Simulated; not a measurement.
Es II, 98 electrons, occupied as [Rn] 5f11 7s1.

Calculated with a radial shooting solver on a logarithmic mesh with Libxc functionals: Dirac Kohn-Sham, PBE, spin-unpolarised, spherical densities, finite nucleus; open shells fill j = l - 1/2 first; Fermi nuclear charge, rms radius 5.85 fm (estimated from 0.836 A^(1/3) + 0.57 fm).

Energy parts (eV):
| part | energy |
|---|---|
| total | -924355.26 |
| kinetic | 1181312.67 |
| electron-nucleus | -2431365.72 |
| Hartree | 340660.40 |
| exchange-correlation | -14962.60 |

Orbitals (lengths in bohr, moments of r in powers of bohr; r(max) is where P^2 peaks; r(90%) holds 90 % of the orbital's charge):
orbital  occ.  eigenvalue (eV)  r(90%)    r(max)
1s1/2       2        -138593.2  0.0228  0.007067
2s1/2       2        -26638.61  0.0801   0.04325
2p1/2       2        -25791.74  0.0689   0.03013
2p3/2       4        -20242.76  0.0838   0.04002
3s1/2       2        -6882.149   0.195    0.1226
3p1/2       2        -6486.288   0.187    0.1129
3p3/2       4        -5183.350   0.214    0.1323
3d3/2       4        -4558.047   0.191    0.1011
3d5/2       6        -4305.729   0.198    0.1062
4s1/2       2        -1829.418   0.407    0.2720
4p1/2       2        -1645.119   0.407    0.2671
4p3/2       4        -1293.065   0.461    0.3039
4d3/2       4        -1001.204   0.463    0.2906
4d5/2       6        -938.3414   0.478    0.3008
4f5/2       6        -553.7826   0.473    0.2516
4f7/2       8        -536.4368   0.480    0.2559
5s1/2       2        -422.4644   0.816    0.5545
5p1/2       2        -346.6911   0.848    0.5660
5p3/2       4        -256.4412   0.963    0.6397
5d3/2       4        -145.3273    1.08    0.6785
5d5/2       6        -131.9497    1.12    0.7017
6s1/2       2         -64.2226    1.83     1.167
6p1/2       2         -41.8809    2.07     1.266
6p3/2       4         -28.1589    2.50     1.485
5f5/2       6         -11.9727    1.84    0.8403
5f7/2       5         -10.1941    1.94    0.8584
7s1/2       1          -9.4449    5.16     3.073

The highest occupied level is 7s1/2 at -9.445 eV. Summed over all electrons, <r^2> = 68.35 bohr^2, which gives a Langevin (diamagnetic) susceptibility term of -54.1 x 10^-6 cm^3/mol.

Timing: the calculation behind this took 0.25 s of wall time on one thread (processor not recorded).
